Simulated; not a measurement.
Consider the substitution at a C–C bond: `CC(O)CF` + `NB(N)O` → `NB(O)NCF` + `CCO`.

Calculated with an electronic-structure code (gas phase, PBE0-D4/def2-TZVP geometries, no zero-point term in ΔE). CCSD(T)/CBS is the MP2 limit (def2-TZVPP, def2-QZVPP) plus CCSD(T) − MP2 in def2-TZVPP, frozen cores. DFT in def2-TZVPP. HSE06 is defined as in plane-wave codes. One conformer a species, not always the lowest.

`CC(O)CF`:

```xyz
12

C    -0.377    0.949    0.965
C     0.331   -0.179    0.253
O     1.580    0.303   -0.195
C    -0.483   -0.687   -0.912
F     0.218   -1.704   -1.548
H    -0.550    1.783    0.281
H    -1.336    0.618    1.369
H     0.239    1.309    1.790
H     0.481   -1.019    0.950
H     1.985   -0.389   -0.725
H    -1.443   -1.095   -0.583
H    -0.646    0.111   -1.644
```

`NB(N)O`:

Cartesian coordinates in Å:
```
N 0.139 0.093 -1.242
B -0.150 -0.122 0.135
N 0.590 0.514 1.160
O -1.168 -0.964 0.545
H -0.365 -0.344 -1.990
H 0.872 0.698 -1.559
H 0.376 0.354 2.126
H 1.352 1.144 1.001
H -1.645 -1.373 -0.176
```

`NB(O)NCF`:

Cartesian coordinates in Å:
```
N -1.035 -0.825 0.971
B 0.315 -0.621 0.624
O 1.273 -1.356 1.288
N 0.682 0.302 -0.421
C -0.248 0.988 -1.212
F -0.849 2.063 -0.535
H -1.286 -1.506 1.665
H -1.756 -0.157 0.769
H 2.137 -1.323 0.878
H 1.609 0.693 -0.427
H -1.066 0.325 -1.502
H 0.223 1.417 -2.099
```

`CCO`:

Cartesian coordinates in Å:
```
C 0.734 0.521 0.155
C -0.638 0.003 -0.218
O -0.655 -1.392 -0.448
H 0.719 1.607 0.276
H 1.464 0.268 -0.617
H 1.074 0.088 1.102
H -0.972 0.456 -1.155
H -1.371 0.280 0.553
H -0.355 -1.831 0.352
```

| level | ΔE (kcal/mol) | difference from CCSD(T)/CBS |
| --- | --- | --- |
| PBE-D4 | 3.0 | -2.5 |
| r2SCAN-D4 | 4.4 | -1.1 |
| r2SCAN0-D4 | 4.8 | -0.7 |
| BHLYP-D4 | 4.4 | -1.1 |
| CAM-B3LYP-D4 | 4.1 | -1.4 |
| B2PLYP | 4.1 | -1.4 |
| HSE06 | 4.0 | -1.5 |
| CCSD/def2-SVP | 2.9 | -2.6 |
| CCSD(T)/def2-SVP | 2.7 | -2.8 |
| HF/CBS(def2) | 4.9 | -0.6 |
| CCSD(T)/CBS | 5.5 | 0 |

Largest T1 diagnostic among the species: 0.011.

Leaving LDA and LC-ωPBE aside and taking each functional with its dispersion term where it has one, the values, not all of them listed here, spread over 2.2 kcal/mol, from BLYP-D4 to r2SCAN0-D4. LDA lies +0.9 kcal/mol from PBE without D4. From PBE to PBE0 (25 % exact exchange), in def2-TZVPP and without D4, ΔE moves by +0.9 kcal/mol. At CCSD(T), def2-SVP lies −2.8 kcal/mol from the extrapolated value and def2-TZVPP −0.9 kcal/mol.

CCSD(T)/CBS has its own doubt, a few kJ/mol and more with outer-core shells, so smaller differences from it don't rank the levels.

Wall times of runs on species here (9 to 12 atoms): BLYP-D4/def2-TZVPP single point (4 runs), 1.5 to 2 s each; PBE0-D4/def2-TZVPP single point (4 runs), 2 to 2.6 s each; CAM-B3LYP-D4/def2-TZVPP single point (4 runs), 2.2 to 3.1 s each; r2SCAN-D4/def2-TZVPP single point (4 runs), 2.7 to 4.2 s each; MP2/def2-QZVPP single point (4 runs), 15 to 20 s each; PBE0-D4/def2-TZVP vibrational analysis (4 runs), 63 s to 1.8 min each. They ran on 2 to 4 threads of Arm Neoverse V2 or Intel Xeon 6975P-C (where recorded). Some hosts were shared with other jobs. The program was a development build.
